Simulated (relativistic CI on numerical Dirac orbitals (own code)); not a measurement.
## Electric-dipole transitions in Cm XC

Calculated at this level of theory: Dirac-Coulomb-Breit CI, separate exchange-only KLI orbitals for each configuration, model QED, unscaled Slater integrals (own radial code, finite nucleus).

CI space (outside the closed core 1s2): 2s2 2p3, 2s 2p4, 2p5, 2s2 2p2 3s, 2s2 2p2 3p, 2p4 3s, 2s2 2p2 3d, 2p4 3p, 2p4 3d, 2s 2p3 3s, 2s 2p3 3p, 2s 2p3 3d, 2s2 2p2 4s, 2s2 2p2 4p, 2s2 2p2 4d, 2s2 2p2 4f, 2s2 2p 3s2, 2s2 2p 3s 3p, 2s2 2p 3s 3d, 2s2 2p2 5s, 2s2 2p 3p2, 2s2 2p2 5p, 2s2 2p2 5d, 2s2 2p2 5f, 2s2 2p2 5g, 2s2 2p 3p 3d, 2s 2p3 4s, 2s 2p3 4p, 2s 2p2 3s2, 2s2 2p 3d2, 2s 2p3 4d, 2s 2p3 4f, 2s 2p2 3s 3p, 2s 2p2 3s 3d, 2s 2p2 3p2, 2s 2p2 3p 3d. Levels of other configurations are missing.

```csv
λ vac (Å),Lower,Upper,A (s⁻¹),log gf,S velocity/length
0.5800,2s2 2p3 2D°_5/2 [3],2s2 2p2 3d 2F_7/2 [143],4.50e+15,0.26,1.00
0.5820,2s2 2p3 2P°_3/2 [1],2s2 2p2 3d 2D_3/2 [50],5.24e+15,0.03,1.00
0.5822,2s2 2p3 2P°_3/2 [1],2s2 2p2 3d 2D_5/2 [49],5.91e+15,0.26,1.00
0.5824,2s 2p4 4P_5/2 [5],2s 2p3 3d 4D°_5/2 [177],4.96e+15,0.18,0.99
0.5826,2s 2p4 4P_5/2 [5],2s 2p3 3d 4F°_7/2 [175],4.04e+15,0.22,1.00
0.5828,2s 2p4 2P_3/2 [7],2s 2p3 3d 2F°_5/2 [200],5.08e+15,0.19,1.00
0.7386,2s 2p4 2D_5/2 [10],2s 2p3 3d 2F°_7/2 [256],3.68e+15,0.38,1.00
0.7404,2s2 2p3 2P°_3/2 [8],2s2 2p2 3d 2P_3/2 [161],6.24e+15,0.31,1.00
0.7405,2s2 2p3 2P°_3/2 [8],2s2 2p2 3d 2D_5/2 [160],5.35e+15,0.42,1.00
0.7408,2s2 2p3 4S°_3/2 [2],2s2 2p2 3d 2D_5/2 [58],4.05e+15,0.30,1.00
0.7410,2s2 2p3 2D°_5/2 [3],2s2 2p2 3d 2F_7/2 [60],6.65e+15,0.64,1.00
0.7414,2s2 2p3 4S°_3/2 [2],2s2 2p2 3d 2F_5/2 [56],2.18e+15,0.03,1.00
0.7427,2s 2p4 2D_3/2 [12],2s 2p3 3d 2D°_5/2 [260],4.98e+15,0.39,1.00
0.7434,2s2 2p3 2P°_3/2 [1],2s2 2p2 3d 2D_5/2 [20],4.38e+15,0.34,1.00
0.7435,2s 2p4 4P_5/2 [5],2s 2p3 3d 4D°_7/2 [79],5.95e+15,0.60,1.00
0.7437,2s 2p4 4P_5/2 [5],2s 2p3 3d 4D°_5/2 [78],3.31e+15,0.22,0.99
0.7439,2s 2p4 2D_5/2 [10],2s 2p3 3d 2D°_5/2 [236],4.40e+15,0.34,0.99
0.7442,2s2 2p3 2P°_1/2 [4],2s2 2p2 3d 2D_3/2 [61],4.09e+15,0.13,1.00
0.7443,2s 2p4 4P_3/2 [9],2s 2p3 3d 4D°_5/2 [220],4.65e+15,0.37,0.99
0.7447,2s 2p4 2D_5/2 [10],2s 2p3 3d 2F°_7/2 [227],3.56e+15,0.37,1.00
0.7448,2s 2p4 2P_3/2 [7],2s 2p3 3d 2D°_5/2 [86],6.19e+15,0.49,1.00
0.7458,2p5 2P°_3/2 [13],2p4 3d 2D_5/2 [313],3.93e+15,0.29,1.00
0.7460,2p5 2P°_3/2 [13],2p4 3d 2P_3/2 [311],6.15e+15,0.31,0.99
2.1374,2s2 2p2 3d 2G_7/2 [48],2s2 2p2 4f 2H°_9/2 [237],8.97e+14,0.79,1.00
2.1398,2s2 2p2 3d 2D_3/2 [19],2s2 2p2 4f 2F°_5/2 [82],9.78e+14,0.61,1.00
2.2196,2s2 2p3 2P°_3/2 [1],2s 2p4 2P_3/2 [7],3.01e+14,-0.05,1.02
2.2345,2s2 2p2 3d 2D_5/2 [20],2s 2p3 3d 2F°_7/2 [85],8.18e+14,0.69,1.01
2.2365,2s2 2p2 3d 2G_9/2 [54],2s2 2p2 4f 2H°_11/2 [249],9.46e+14,0.93,1.00
2.2370,2s 2p3 3d 4F°_9/2 [77],2s 2p3 4f 4G_11/2 [298],9.14e+14,0.92,1.00
2.2478,2s 2p3 3d 2F°_7/2 [85],2s 2p3 4f 2G_9/2 [314],1.18e+15,0.95,1.00
```

Terms are leading LS components. Brackets give the number of a level in order of energy, since labels repeat. The list gives strong lines, with weight on those to low levels, among the lowest 315 of 1461 levels, so that lines to higher ones, which can be the strongest, are missing. Levels whose partners in the same complex of configurations lie outside the list can be far off, and so can their lines. Rates are taken at the computed energies, electric ones in the length gauge. A velocity-to-length ratio far from 1 marks an uncertain rate.

At this charge energies of transitions that change n are usually good to better than 1 %, and those within a shell (Δn = 0) to a few per cent.

LS names give the leading component of a level, which can be under half, so a name can repeat, a term be missing and a line seem to break the LS rules.

Timing: the run behind this took 1.9 s of wall time on one thread (processor not recorded).
